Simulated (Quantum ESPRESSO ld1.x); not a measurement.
Fm30+, 70 electrons, occupied as [Xe] 4f14 5d2 (the NIST ground configuration). All-electron calculation, Dirac Kohn-Sham, PBEsol, spin-unpolarised, spherical densities, point nucleus; open shells are shared between the two j in proportion to 2j + 1. Program: ld1.x of Quantum ESPRESSO 7.5.

Spin-orbit splittings of the eigenvalues, e(l+1/2) - e(l-1/2), with zeta = 2 splitting/(2l+1) and mean radii in bohr:

| shell | occ. | splitting (eV) | zeta (eV) | <r> j=l-1/2 | <r> j=l+1/2 |
|---|---|---|---|---|---|
| 2p | 6 | 5854 | 3903 | 0.03949 | 0.05089 |
| 3p | 6 | 1382 | 921.0 | 0.1207 | 0.1410 |
| 3d | 10 | 265.3 | 106.1 | 0.1209 | 0.1268 |
| 4p | 6 | 380.7 | 253.8 | 0.2743 | 0.3121 |
| 4d | 10 | 68.16 | 27.26 | 0.3048 | 0.3154 |
| 4f | 14 | 19.31 | 5.518 | 0.2957 | 0.3006 |
| 5p | 6 | 117.0 | 77.98 | 0.5490 | 0.6082 |
| 5d | 2 | 20.59 | 8.237 | 0.6311 | 0.6467 |
| 6p | 0 | 49.98 | 33.32 | 0.9387 | 1.016 |

Time and hardware: the run behind this needed 0.75 s of wall time on one thread (processor not recorded).
